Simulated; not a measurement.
Reactions of CH6F2O2Si2, SMILES `O[SiH](F)C[SiH](O)F`.

Computed with an electronic-structure code on PBE0-D4/def2-TZVP structures; ΔE is electronic, products minus reactants. CCSD(T)/CBS adds triple-zeta CCSD(T) − MP2 to the extrapolated MP2 energy (def2 sets, frozen cores). This one scheme is used for every species. DFT in def2-TZVPP. Elements past krypton have def2 core potentials. For Ge, I outer-core shells are correlated without core-valence functions, which leaves a few kJ/mol of doubt a bond. Scalar relativity is left out up to krypton. Each species was taken in one conformer, which may not be the lowest.

| reaction | CCSD/CBS(def2) (kJ/mol) | r2SCAN-D4 (kJ/mol) | ωB97M-V (kJ/mol) |
| --- | --- | --- | --- |
| `O[Si@H](F)C[Si@H](O)F` + HI → `O[SiH](F)I` + `C[SiH](O)F` | -61 | -60 | -55 |
| `O[Si@H](F)C[Si@H](O)F` + `N[SiH3]` → `O[SiH](F)N[SiH3]` + `C[SiH](O)F` | -59 | -54 | -53 |
| `O[Si@H](F)C[Si@H](O)F` + `CBO` → `CBO[SiH](O)F` + `C[SiH](O)F` | -89 | -82 | -81 |
| `O[Si@H](F)C[Si@H](O)F` + `[NH2][GeH2][OH]` → `[OH][GeH2][NH][SiH](O)F` + `C[SiH](O)F` | -74 | -72 | -72 |
| `O[Si@H](F)C[Si@H](O)F` + `N[Si](O)(F)F` → `O[SiH](F)N[Si](O)(F)F` + `C[SiH](O)F` | -56 | -54 | -53 |
| `O[Si@H](F)C[Si@H](O)F` + `O[SiH](O)S` → `O[SiH](O)S[SiH](O)F` + `C[SiH](O)F` | -51 | -57 | -52 |
| `O[Si@H](F)C[Si@H](O)F` + H₂O → `OC[SiH](O)F` + `O[SiH2]F` | 149 | 148 | 147 |

Q: Give the CCSD(T)/CBS values in the same order. (Best estimate.)

A: The calculation gave: -60, -56, -85, -73, -54, -53, 151 kJ/mol.

Largest T1 diagnostic: 0.012, for `O[SiH](O)S[SiH](O)F`.

Wall-clock times of runs on species here (2 to 13 atoms): PBE0-D4/def2-TZVPP single point (17 runs), 0.2 to 6 s each on 2 to 4 threads, plus one NVIDIA H100 GPU for 4 of the runs; PBE0-D4/def2-TZVP vibrational analysis (11 runs), 0.8 s to 1.8 min each on 2 to 4 threads. They ran on various AMD EPYC and Arm Neoverse processors (where recorded). Some hosts and some GPUs were shared, so the times are rough. The program was a development build.
